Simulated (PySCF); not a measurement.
**Potential energy of AtN along the bond**

Set-up: basis At aug-cc-pVDZ-PP with ECP60, N aug-cc-pVDZ; scalar-relativistic core potentials; PySCF 2.14. Energies in eV from At + N in their ground configurations at the same level. State: ³Σ⁻ (triplet), unpaired electrons π ↑↑.

Curves on a restricted Hartree–Fock reference rise too fast on stretching and do not dissociate correctly.

```
R (Å)    BP86  ROHF-SCS-MP2
1.811  -1.169         0.184
1.895  -1.803        -0.453
1.980  -2.148        -0.821
2.043  -2.271        -0.969
2.106  -2.309        -1.035
2.169  -2.283        -1.037
2.253  -2.177        -0.967
2.359  -1.970        -0.799
2.485  -1.667        -0.529
2.654  -1.247        -0.125
```

Put a parabola through the three lowest points of the BP86 curve and estimate Re, k and ωe (reduced mass 13.13 u; 1 eV/Å² = 0.16022 mdyn/Å; ωe = 1302.8·√(k/μ) cm⁻¹).

Through R = 2.043, 2.106, 2.169 Å the second-order coefficient is 8.06 eV/Å², so Re ≈ 2.112 Å, k ≈ 2.58 mdyn/Å and ωe ≈ 578 cm⁻¹. A polynomial fit of higher order to the unrounded BP86 energies gives Re = 2.109 Å, k = 2.53 mdyn/Å, ωe = 571 cm⁻¹; anharmonicity and rounding make the difference.

The higher-order fit for each curve: BP86: Re = 2.109 Å, ωe = 571 cm⁻¹, De = 2.31 eV; ROHF-SCS-MP2: Re = 2.140 Å, ωe = 533 cm⁻¹, De = 1.04 eV.

Correlated steps freeze 5 core orbitals. Correlated levels converge slowly with the basis: in double zeta they bind strong bonds too weakly, by up to about 1 eV, and carry superposition errors of some tenths. ⟨S²⟩ of the unrestricted solution departs from its pure value on part of the curve, where spin states mix. Spin–orbit coupling is left out, which matters for elements this heavy, above all for dissociation energies. The state was picked by a PBE0 search and need not be the measured ground state.
